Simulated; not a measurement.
The numbers below are computed, except where a source is named.
All-electron atom: the vanadium ion V3+ in [Ne] 3p6 3d4 (not the ground configuration). Code: a radial shooting solver on a logarithmic mesh with Libxc functionals. Model: non-relativistic Kohn-Sham, PBE, spin-polarised, spherical densities, point nucleus; open shells are filled with parallel spins first.

Normalised radial functions P(r) = r R(r), r in bohr:

r         3s down   3d up
0.002183   0.0502  0.0000
0.002461   0.0562  0.0000
0.002775   0.0629  0.0000
0.003129   0.0704  0.0000
0.003528   0.0786  0.0000
0.003977   0.0877  0.0000
0.004485   0.0977  0.0000
0.005056   0.1087  0.0000
0.005701   0.1207  0.0000
0.006428   0.1337  0.0000
0.007247   0.1478  0.0000
0.008106   0.1620  0.0000
0.00914    0.1781  0.0001
0.01031    0.1952  0.0001
0.01162    0.2131  0.0001
0.0131     0.2316  0.0002
0.01477    0.2504  0.0003
0.01665    0.2692  0.0004
0.01878    0.2873  0.0005
0.02117    0.3042  0.0008
0.02387    0.3191  0.0011
0.02691    0.3309  0.0015
0.03035    0.3386  0.0021
0.03421    0.3408  0.0029
0.03858    0.3359  0.0041
0.04349    0.3225  0.0057
0.04904    0.2990  0.0078
0.05529    0.2638  0.0107
0.06234    0.2157  0.0146
0.07029    0.1539  0.0198
0.07925    0.0783  0.0268
0.08936   -0.0102  0.0359
0.09995   -0.1026  0.0469
0.1127    -0.2086  0.0620
0.1271    -0.3166  0.0812
0.1433    -0.4197  0.1054
0.1615    -0.5091  0.1355
0.1821    -0.5749  0.1722
0.2053    -0.6070  0.2164
0.2315    -0.5959  0.2684
0.261     -0.5344  0.3283
0.2943    -0.4189  0.3959
0.3318    -0.2509  0.4700
0.3741    -0.0382  0.5487
0.4218     0.2052  0.6295
0.4756     0.4598  0.7088
0.5363     0.7026  0.7826
0.6046     0.9102  0.8465
0.6817     1.0620  0.8949
0.7686     1.1427  0.9231
0.8667     1.1465  0.9277
0.9771     1.0783  0.9072
1.102      0.9527  0.8619
1.232      0.8023  0.7996
1.389      0.6277  0.7151
1.567      0.4597  0.6174
1.766      0.3139  0.5130
1.991      0.1988  0.4087
2.245      0.1158  0.3110
2.532      0.0614  0.2246
2.854      0.0293  0.1529
3.218      0.0124  0.0972
3.629      0.0046  0.0570
4.091      0.0015  0.0305

3s down (empty): eigenvalue -102.28 eV, 2 radial nodes at r = 0.0882, 0.382 bohr, <r> = 0.942 bohr, 90 % of the charge inside 1.40 bohr. 3d up: eigenvalue -41.127 eV, 0 radial nodes, <r> = 1.13 bohr, 90 % of the charge inside 1.86 bohr.

Cost: the run behind this took 0.15 s of wall time on one thread (processor not recorded).
